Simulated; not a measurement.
Ionisation ladder of praseodymium, from Pr2+ to Pr5+. Each ion is in the ground configuration listed by NIST, and IE = E(next ion) - E(this ion). Calculated with a radial shooting solver on a logarithmic mesh with Libxc functionals: non-relativistic Kohn-Sham, SCAN, spin-polarised, spherical densities, point nucleus; open shells are filled with parallel spins first (spin-orbit coupling, left out, can overturn this in heavy ions); meta-GGA in the generalised Kohn-Sham scheme; relativity is left out, which matters for an element this heavy.

species  configuration  E (hartree)  IE, Delta-SCF (eV)  IE, NIST (eV)       kind  error (eV)
Pr2+          [Xe] 4f3   -8924.1657              25.041         21.624       exp.      +3.417
Pr3+          [Xe] 4f2   -8923.2455              42.930          38.98  semi-emp.      +3.949
Pr4+          [Xe] 4f1   -8921.6678              62.937          57.53  semi-emp.      +5.407
Pr5+              [Xe]   -8919.3549              84.398             82     theory      +2.398

Reference values: NIST Atomic Spectra Database (exp. = measured, semi-emp. = semi-empirical, theory = theoretical value adopted there). The ionisation energy per charge of the ion left behind rises most, in proportion, at Pr3+ ([Xe] 4f2), from 8.347 to 10.732 eV. Against the entries that are not theoretical the mean signed error is +11.8 % and the largest +15.8 %. Relativity is left out here, which matters for elements this heavy. Open shells are spherical and high-spin; term and fine-structure splittings are not resolved.

Cost: 5 timed runs behind this needed 0.22 to 0.27 s of wall time each (median 0.26 s), on one thread (processor not recorded).
